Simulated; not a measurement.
No I, configuration [Rn] 5f13 6d2 7s1 (not the ground configuration). Calculated with a radial shooting solver on a logarithmic mesh with Libxc functionals: scalar-relativistic Kohn-Sham, r2SCAN, spin-unpolarised, spherical densities, finite nucleus; meta-GGA in the generalised Kohn-Sham scheme; Fermi nuclear charge, rms radius 5.9 fm (estimated from 0.836 A^(1/3) + 0.57 fm).

Normalised radial functions P(r) = r R(r), r in bohr:

r,6d
0.001521,0.0000
0.002478,0.0001
0.004005,0.0003
0.006524,0.0012
0.01063,0.0040
0.01718,0.0124
0.02798,0.0345
0.04522,0.0754
0.07367,0.1082
0.119,0.0406
0.1939,-0.1261
0.3159,-0.0618
0.5106,0.2118
0.8318,0.0438
1.344,-0.3968
2.19,-0.5530
3.539,-0.4486
5.765,-0.2528
9.391,-0.0845

6d: eigenvalue -1.198 eV, 3 radial nodes at r = 0.135, 0.351, 0.873 bohr, <r> = 3.44 bohr, 90 % of the charge inside 5.88 bohr.

Timing: the run behind this took 0.14 s (wall time) on one thread (processor not recorded).
